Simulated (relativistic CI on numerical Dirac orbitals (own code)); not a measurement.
# One change at a time: No XCIX

Base calculation: Dirac-Coulomb-Breit CI, KLI orbitals optimised for each configuration, model QED (radiative potential, 1s self-energy scaled to tabulated hydrogen-like ionisation energies), unscaled Slater integrals.

Configuration list (outside the closed core 1s2): 2s2, 2s 2p, 2p2, 2p 3s, 2p 3p, 2s 3s, 2s 3p, 2s 3d, 2s 4s, 2s 4p, 2s 4d, 2s 4f, 3s2, 3s 3p, 3p2. Levels of other configurations are missing.

Variants: (1) configuration mixing switched off. Shifts of the energy above 2s2 1S_0, in eV, for the lowest level and the first level of each name with at least 55 % of one term (blank where a level changes its place among those of its configuration and J or its character, or is not in the variant):

| Level | Base | Δ(1) |
| --- | --- | --- |
| 2s2 1S_0 | 0.0 | 0.0 |
| 2s 2p 3P°_0 | 310.4 | -12.9 |
| 2s 2p 3P°_1 | 351.6 | -12.9 |
| 2p2 3P_0 | 848.2 | -23.9 |
| 2s 2p 3P°_2 | 7256.7 | -13.8 |
| 2s 2p 1P°_1 | 7401.1 | -13.5 |
| 2p2 3P_1 | 7715.7 | -13.5 |
| 2p2 1D_2 | 7728.8 | -13.3 |
| 2p2 3P_2 | 14697.6 | -13.6 |
| 2p2 1S_0 | 14805.4 | -15.1 |
| 2s 3s 3S_1 | 24296.6 | -13.1 |
| 2s 3s 1S_0 | 24361.9 | -9.4 |
| 2s 3p 3P°_1 | 24429.0 | -11.7 |
| 2s 3p 3P°_0 | 24434.9 | -14.1 |
| 2p 3s 3P°_0 | 24665.8 | -14.0 |
| 2p 3s 3P°_1 | 24668.9 | -15.6 |
| 2p 3p 3D_1 | 24736.8 | -13.7 |
| 2p 3p 3P_0 | 24843.4 | -18.9 |
| 2s 3p 3P°_2 | 26497.1 | -13.8 |
| 2s 3p 1P°_1 | 26508.9 | -14.1 |
| 2s 3d 3D_1 | 26542.3 | -14.0 |
| 2s 3d 3D_2 | 26545.6 | -13.4 |

At this charge energies of transitions that change n are usually good to better than 1 %, and those within a shell (Δn = 0) to a few per cent.

Ionisation energy from the two ground configurations alone: base 42064.8 eV. The NIST ASD value (theoretical) is 42100 eV.

LS names give the leading component of a level, which can be under half, so a name can repeat, a term be missing and a line seem to break the LS rules.

Of two timed runs behind this, the shorter took 1.5 s of wall time and the longer 1.6 s, on one thread (processor not recorded).
